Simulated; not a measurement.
Reactions of CH₆AlFSi (`F[SiH2][CH2][AlH2]`).

Isolated molecules relaxed with PBE0-D4/def2-TZVP; ΔE leaves out vibrations. CCSD(T)/CBS is the MP2 limit (def2-TZVPP, def2-QZVPP) plus CCSD(T) − MP2 in def2-TZVPP, frozen cores. This one scheme is used for every species. For Se outer-core shells are correlated without core-valence functions, which leaves a few kJ/mol of doubt a bond. Scalar relativity is left out up to krypton. One conformer a species, not always the lowest. Close contacts that the SMILES don't draw, and that count in the energies: Cl···Al 2.53 Å in `[AlH2][CH2]C(Cl)Cl`.

**Question.** Order these by ΔE at CCSD(T)/CBS, lowest first. (Best estimate.)
A. `F[SiH2][CH2][AlH2]` + `C[SiH](O)F` → `C[SiH](F)[O][AlH2]` + `C[SiH2]F`
B. `F[SiH2][CH2][AlH2]` + `CC(Cl)Cl` → `[AlH2][CH2]C(Cl)Cl` + `C[SiH2]F`
C. `F[SiH2][CH2][AlH2]` + CH₄ → `C[SiH2][CH2][AlH2]` + H–F
D. `F[SiH2][CH2][AlH2]` + `[NH2][AlH2]` → `F[SiH2][NH][AlH2]` + `[CH3][AlH2]`
E. `F[SiH2][CH2][AlH2]` + `C[SiH3]` → `C[SiH2][CH2][AlH2]` + `F[SiH3]`
F. `F[SiH2][CH2][AlH2]` + `OC[SiH](F)F` → `F[SiH](F)C[O][AlH2]` + `C[SiH2]F`
G. `F[SiH2][CH2][AlH2]` → `F[CH2][AlH2]` + `[SiH2]`
H. `F[SiH2][CH2][AlH2]` + `C[SeH]` → `C[Se][AlH2]` + `C[SiH2]F`

**Answer.** A (-36.7 kcal/mol), F (-30.8 kcal/mol), H (-26.8 kcal/mol), D (-13.3 kcal/mol), B (+0.4 kcal/mol), E (+2.8 kcal/mol), C (+34.6 kcal/mol), G (+122.0 kcal/mol).

Largest T1 diagnostic: 0.014, for `[SiH2]`.

Wall times of runs on species here (2 to 13 atoms): PBE0-D4/def2-TZVPP single point (20 runs), 0.15 to 4.3 s each; PBE0-D4/def2-TZVP vibrational analysis (15 runs), 0.9 s to 2.9 min each. They ran on 2 to 4 threads of various AMD EPYC, Arm Neoverse and Intel Xeon processors (where recorded). Some hosts were shared, and the program was a development build.
